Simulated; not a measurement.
The same ligand exchange along the group F, Cl, Br.

Program: an electronic-structure code. Geometries: PBE0-D4/def2-TZVP. ΔE: electronic, gas phase. CCSD(T)/CBS adds triple-zeta CCSD(T) − MP2 to the extrapolated MP2 energy (def2 sets, frozen cores). Functionals use def2-TZVPP. For Br, Ge outer-core shells are correlated without core-valence functions, which leaves a few kJ/mol of doubt a bond. Scalar relativity is left out up to krypton.

| reaction | ωB97X-V (eV) |
| --- | --- |
| `[BH2][GeH2][F]` + `C[NH][ZnH]` → `B[N](C)[ZnH]` + `[F][GeH3]` | -1.78 |
| `[BH2][GeH2][Cl]` + `C[NH][ZnH]` → `B[N](C)[ZnH]` + `[Cl][GeH3]` | -1.76 |
| `[BH2][GeH2][Br]` + `C[NH][ZnH]` → `B[N](C)[ZnH]` + `[GeH3][Br]` | -1.76 |

**Question.** Give the CCSD(T)/CBS values in the same order. (Best estimate.)

**Answer.** The program gave: -1.79, -1.77, -1.76 eV.

Largest T1 diagnostic: 0.016, for `B[N](C)[ZnH]`.

Wall-clock times of runs on species here: PBE0-D4/def2-TZVP vibrational analysis (7 runs), 14 s to 2.1 min each. They ran on 2 to 4 threads of various Arm Neoverse and Intel Xeon processors (where recorded). Some shared hosts; development build.
